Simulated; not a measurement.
Start from `C=C([SiH3])Br` and change one element to get `C=C(F)[SiH3]`.

PBE0-D4/def2-TZVP geometries, multiplicity 1.

Scalar relativity is left out up to krypton.

```
                                        property  `C=C([SiH3])Br`
              LUMO energy (PBE0/def2-TZVPP) / eV            -0.86
  size of the dipole moment (PBE/def2-TZVPP) / D             1.31
size of the dipole moment (B3LYP/def2-TZVPP) / D             1.42
              HOMO energy (PBE0/def2-TZVPP) / eV            -7.56
           HOMO–LUMO gap (B3LYP/def2-TZVPP) / eV             6.26
         HOMO–LUMO gap (ωB97M-V/def2-TZVPP) / eV            10.97
```

Q: What does the change do to each property? (Estimate.)

A: The calculation gave: 
| property | `C=C(F)[SiH3]` | shift |
| --- | --- | --- |
| LUMO energy (PBE0/def2-TZVPP) / eV | -0.42 | 0.44 |
| size of the dipole moment (PBE/def2-TZVPP) / D | 1.17 | -0.14 |
| size of the dipole moment (B3LYP/def2-TZVPP) / D | 1.33 | -0.09 |
| HOMO energy (PBE0/def2-TZVPP) / eV | -7.82 | -0.26 |
| HOMO–LUMO gap (B3LYP/def2-TZVPP) / eV | 6.95 | 0.69 |
| HOMO–LUMO gap (ωB97M-V/def2-TZVPP) / eV | 11.77 | 0.80 |

With PBE0 the HOMO falls by 0.26 eV and the LUMO rises by 0.44 eV, so the gap widens by about 0.70 eV. PBE moves the HOMO by -0.17 eV and ωB97M-V by -0.35 eV. Dipoles are sizes alone; their direction can turn.

B3LYP here is the variant with VWN-RPA as its local correlation; programs differ in this.

Spin–orbit coupling is left out; it splits and shifts lone-pair levels of the heavy atoms by tenths of an eV.

Positive LUMOs are unbound, so they and the gaps depend on the basis.

Wall-clock times of runs on species here (9 atoms): PBE0-D4/def2-TZVPP single point (2 runs), 2.3 to 2.6 s each on 2 to 4 threads; B97M-V/def2-TZVPP single point, 7.5 s on 2 threads; wB97M-V/def2-TZVPP single point (2 runs), 9.5 to 10 s each on 2 to 4 threads; PBE0-D4/def2-TZVP relaxation (2 runs), 20 to 22 s each on 2 to 4 threads; PBE0-D4/def2-TZVP vibrational analysis, 94 s on 2 threads. They ran on Arm Neoverse V1 or Arm Neoverse V2. The hosts were shared, and the program was a development build.
